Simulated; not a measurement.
Problem. Isoelectronic series with 69 electrons, all held in the configuration [Xe] 4f13 6s2, which need not be the ground one along the series. All-electron calculation, scalar-relativistic Kohn-Sham, r2SCAN, spin-unpolarised, spherical densities, finite nucleus; meta-GGA in the generalised Kohn-Sham scheme; Fermi nuclear charge, rms radius of each element as measured or else 0.836 A^(1/3) + 0.57 fm. Program: a radial shooting solver on a logarithmic mesh with Libxc functionals. Total energies (hartree) and mean radii <r> (bohr):

| ion | E (hartree) | 4f | 6s |
|---|---|---|---|
| Tm | -13567.3956 | 0.8077 | 4.028 |
| Re6+ | -16680.4884 | 0.5583 | 2.106 |
| Pt9+ | -18385.3767 | 0.4979 | 1.785 |
| Tl12+ | -20192.4666 | 0.4520 | 1.563 |
| Po15+ | -22104.7436 | 0.4151 | 1.395 |
| Fr18+ | -24125.6271 | 0.3846 | 1.263 |
| Th21+ | -26259.2881 | 0.3588 | 1.154 |
| Np24+ | -28510.7696 | 0.3366 | 1.064 |
| Cm27+ | -30884.2352 | 0.3171 | 0.9859 |
| Es30+ | -33386.2459 | 0.3000 | 0.9184 |

Estimate the row of Hf3+.

Solution. E (hartree) -15075.1494; 4f 0.6450; 6s 2.642.

Time and hardware: 11 timed runs behind this needed 0.12 to 0.28 s of wall time each (median 0.13 s), on one thread (processor not recorded).
